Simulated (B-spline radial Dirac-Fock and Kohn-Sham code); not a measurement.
## Total and shell-resolved photoionisation of Db³⁺

System: Db³⁺ in the configuration [Rn] 5f14 6d2 (predicted ground configuration).

The run's input, task.json:

```json
{"items": [{
  "Z": 105,
  "q": 3,
  "cfg": [[1, 0, 2], [2, 0, 2], [2, 1, 6], [3, 0, 2], [3, 1, 6], [3, 2, 10], [4, 0, 2], [4, 1, 6], [4, 2, 10], [4, 3, 14], [5, 0, 2], [5, 1, 6], [5, 2, 10], [5, 3, 14], [6, 0, 2], [6, 1, 6], [6, 2, 2]],
  "A": 268,
  "rrms": 5.9599,
  "do": ["binding", "quiet", "photo", "scan"],
  "hv": [92.6, 100, 120.0, 224.0, 400, 600, 933.0, 1020.0, 1350.0, 5250.0, 6000, 8047.8, 30000, 59318.2, 80000, 94000.0]
}]}
```

Run with: `python xray_run.py task.json out`

Model: a relativistic central-field model (Hartree-Slater potential of the initial state, Latter tail, multipole expansion of the photon field, Dirac-Fock thresholds). Program: a B-spline atomic structure program.

Computed thresholds (eV): K 160759.8, L1 31920.1, L2 30901.5, L3 23425.8, M1 8491.1, M2 8022.4, M3 6228.8, M4 5515.4, M5 5188.5, N1 2390.6, N2 2169.4, N3 1668.1, N4 1324.9, N5 1238.7, N6 785.7, N7 761.7, O1 608.3, O2 512.8, O3 379.9, O4 239.5, O5 219.8, O6 58.69, O7 55.45, P1 122.1, P2 89.41, P3 65.17, P4 32.18, P5 30.98.

```csv
photon energy (eV),total (b),K (%),L (%),M (%),N (%),O (%),P (%)
92.6,2.389e+07,–,–,–,–,91.3,8.7
100,2.568e+07,–,–,–,–,93.4,6.6
120,2.474e+07,–,–,–,–,95.9,4.1
224,2.058e+06,–,–,–,–,88.0,12.0
400,973400,–,–,–,–,90.6,9.4
600,1.029e+06,–,–,–,–,95.0,5.0
933,4.191e+06,–,–,–,83.1,16.2,0.7
1020,3.621e+06,–,–,–,82.6,16.7,0.7
1350,2.570e+06,–,–,–,83.9,15.4,0.7
5250,315200,–,–,54.3,36.9,8.2,0.6
6000,316200,–,–,66.8,26.6,6.0,0.5
8047.8,184800,–,–,72.2,22.1,5.2,0.5
30000,15210,–,54.7,33.1,9.4,2.5,0.4
59318.2,4504,–,74.0,18.9,5.4,1.4,0.2
80000,2074,–,74.3,18.7,5.3,1.4,0.3
94000,1361,–,74.4,18.7,5.3,1.4,0.3
```
